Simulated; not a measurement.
Reaction (ligand exchange at a B–C bond): `BCBF` + `OC(F)Cl` → `BOC(F)Cl` + `CBF`

Gas-phase electronic energies from the program, PBE0-D4/def2-TZVP geometries. CCSD(T)/CBS adds triple-zeta CCSD(T) − MP2 to the extrapolated MP2 energy (def2 sets, frozen cores). This one scheme is used for every species. Functionals use def2-TZVPP. Each species was taken in one conformer, which may not be the lowest.

| level | ΔE (kJ/mol) | difference from CCSD(T)/CBS |
| --- | --- | --- |
| ωB97M-V | -109.7 | 1.2 |
| B2PLYP | -114.8 | -3.9 |
| PBE-QIDH | -108.0 | 2.9 |
| PBE0 | -104.2 | 6.7 |
| BHLYP | -116.2 | -5.3 |
| HF/def2-SVP | -119.5 | -8.6 |
| MP2/def2-SVP | -120.9 | -10.0 |
| CCSD(T)/def2-SVP | -122.4 | -11.5 |
| MP2/def2-TZVPP | -112.5 | -1.6 |
| SCS-MP2/def2-QZVPP | -114.1 | -3.2 |
| CCSD(T)/CBS | -110.9 | 0 |

Largest T1 diagnostic among the species: 0.013.

Leaving LDA and LC-ωPBE aside and taking each functional with its dispersion term where it has one, the values, not all of them listed here, spread over 15.0 kJ/mol, from CAM-B3LYP-D4 to revPBE-D4. LDA lies −3.0 kJ/mol from PBE without D4. In def2-TZVPP, CCSD(T) changes the Hartree–Fock value by +5.9 kJ/mol (the triples alone add +0.3 kJ/mol) and MP2 changes it by +6.5 kJ/mol. At CCSD(T), def2-SVP lies −11.5 kJ/mol from the extrapolated value and def2-TZVPP −2.2 kJ/mol.

CCSD(T)/CBS has its own doubt, a few kJ/mol and more with outer-core shells, so smaller differences from it don't rank the levels.

Wall-clock times of runs on species here (6 to 9 atoms): revPBE-D4/def2-TZVPP single point (4 runs), 1.1 to 2.9 s each; PBE0-D4/def2-TZVP vibrational analysis (4 runs), 47 s to 2.7 min each. They ran on 2 threads of various AMD EPYC and Arm Neoverse processors. The hosts were shared with other jobs. The program was a development build.
